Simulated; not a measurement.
`C[SiH]([SiH3])[SeH]` + `BCCN` → `C[SiH](N)[SeH]` + `BCC[SiH3]`  (redistribution)

Program: an electronic-structure code. Geometries: PBE0-D4/def2-TZVP. ΔE: electronic, gas phase. CBS: MP2 limit from def2 TZ/QZ plus the TZ coupled-cluster correction, frozen cores. Functionals use def2-TZVPP. B3LYP here is the variant with VWN-RPA as its local correlation; programs differ in this. For Se outer-core shells are correlated without core-valence functions, which leaves a few kJ/mol of doubt a bond. Scalar relativity is left out up to krypton. One conformer a species, not always the lowest.

CCSD(T)/CBS gives -1.23 eV.

(1) Another level gave -1.26 eV. Which?
A. B3LYP/def2-TZVPP
B. CCSD/def2-TZVPP
C. PBE-D4/def2-TZVPP
D. ωB97M-V/def2-TZVPP

Largest T1 diagnostic among the species: 0.011.

Results:

(1) D. ωB97M-V -1.26, CCSD/def2-TZVPP -1.21, B3LYP -1.15, PBE-D4 -1.02 eV.

From PBE to PBE0 (25 % exact exchange), in def2-TZVPP and without D4, ΔE moves by −0.06 eV.

CCSD(T)/CBS has its own doubt, a few kJ/mol and more with outer-core shells, so smaller differences from it don't rank the levels.

Wall times of runs on species here (11 to 13 atoms): PBE-D4/def2-TZVPP single point (4 runs), 2.3 to 3.2 s each; CCSD(T)/def2-TZVPP single point (4 runs), 2 to 7.2 min each. They ran on 2 to 4 threads of Arm Neoverse V1 or Arm Neoverse V2. The hosts were shared with other jobs. The program was a development build.
